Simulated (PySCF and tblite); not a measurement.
The numbers below are computed, except where a source is named.
3 regioisomers of C₆H₇F₃O₂:

```
isomer                                                                      SMILES
     A  [O:1]=[C:2]1[CH2:3][CH2:4][C@H:5]([C:6]([F:7])([F:8])[F:9])[CH2:10][O:11]1
     B  [O:1]=[C:2]1[CH2:3][C@H:4]([C:5]([F:6])([F:7])[F:8])[CH2:9][CH2:10][O:11]1
     C   [O:1]=[C:2]1[O:3][CH2:4][CH2:5][CH2:6][C@@H:7]1[C:8]([F:9])([F:10])[F:11]
```

Protocol: conformer search, at most 6 conformers an isomer, GFN2-xTB geometries, energies B3LYP/6-31G* (D3(BJ) added where defined), weights at 298.15 K with GFN2-xTB thermal terms. Programs: PySCF with density fitting and tblite.

Task: Rank the isomers by free energy at 298.15 K.

Result: 
```
isomer  ΔG (kcal/mol)  ΔE, lowest conformer  conformers  largest weight %  rms dipole (D)
     B            0.0                   0.0           4                64            3.60
     A            1.2                   1.2           4                56            3.16
     C            3.9                   3.8           3                48            5.21
```

ΔG is for one enantiomer.

The run behind this (18 atoms in its input) needed 7.7 min of wall time on one thread of AMD EPYC 7R13, with a peak memory of 0.84 GiB. The host was shared with other jobs, which can slow a run.
